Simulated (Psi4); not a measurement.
Psi4 was given this input:
```
memory 2 GB

molecule mol {
0 1
C     0.940169    0.398054    0.937563
C     0.999303   -0.746269   -0.095919
Si   -0.778820   -0.361444   -0.683195
C    -0.384486    1.070573    0.520355
H     1.797585    1.068609    0.885947
H     0.880944    0.008491    1.953051
H     1.768052   -0.579485   -0.848033
H     1.188862   -1.722218    0.345160
H    -1.810680   -1.298942   -0.236303
H    -0.962719   -0.022653   -2.094919
H    -0.221265    2.032382    0.037914
H    -1.067220    1.239897    1.349911
}

set {
  basis 6-31g
  reference rks
}

energy('revpbe')
print_variables()
```

Task: Give the nuclear repulsion energy at the level REVPBE/6-31G (Psi4).

Result: 167.7068 Eh

Task: Estimate the number of basis functions that REVPBE/6-31G returns for this input.

Result: 56

Task: Give the total energy at the level REVPBE/6-31G.

Result: -408.4250 Eh

Task: What dipole moment does REVPBE/6-31G give?

Result: 0.41 D
